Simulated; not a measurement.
Reactions of C$_{2}$H$_{6}$ClNSi (`CC(Cl)=N[SiH3]`).

Program: an electronic-structure code. Geometries: PBE0-D4/def2-TZVP. ΔE: electronic, gas phase. CBS: MP2 limit from def2 TZ/QZ plus the TZ coupled-cluster correction, frozen cores. This one scheme is used for every species. Double bonds are as drawn, so ΔE can hold a change between cis and trans. Functionals use def2-TZVPP. Triplets are unrestricted, without spin–orbit coupling. Each species was taken in one conformer, which may not be the lowest.

```
                                                                          reaction  CCSD(T)/CBS(def2) (eV)
                                `C/C(Cl)=N\[SiH3]` + H₂O → `C/C(O)=N\[SiH3]` + HCl                   -0.35
`C/C(Cl)=N\[SiH3]` + `[OH][Al]([SH])[SH]` → `[SiH3][O][Al]([SH])[SH]` + `CC(=N)Cl`                   -0.82
                       `C/C(Cl)=N\[SiH3]` + `CC(N)S` → `CC(S)N[SiH3]` + `CC(=N)Cl`                   -0.25
                                        `C/C(Cl)=N\[SiH3]` → `CC(=N)Cl` + `[SiH2]`                    2.76
                          `C/C(Cl)=N\[SiH3]` → `[SiH3]/N=C/Cl` + `[CH2]` (triplet)                       ?
```

(1) Fill in the missing values. (Best estimate.)

Largest T1 diagnostic: 0.014, for `[SiH2]`.

## Answers

(1) Computed: `C/C(Cl)=N\[SiH3]` → `[SiH3]/N=C/Cl` + `[CH2]` (triplet): +4.76 eV.

Wall times of runs on species here (2 to 14 atoms): PBE0-D4/def2-TZVPP single point (12 runs), 0.2 to 4.3 s each; PBE0-D4/def2-TZVP vibrational analysis (10 runs), 0.8 s to 3.2 min each. They ran on 2 to 4 threads of various AMD EPYC and Arm Neoverse processors (where recorded). Some hosts were shared with other jobs. The program was a development build.
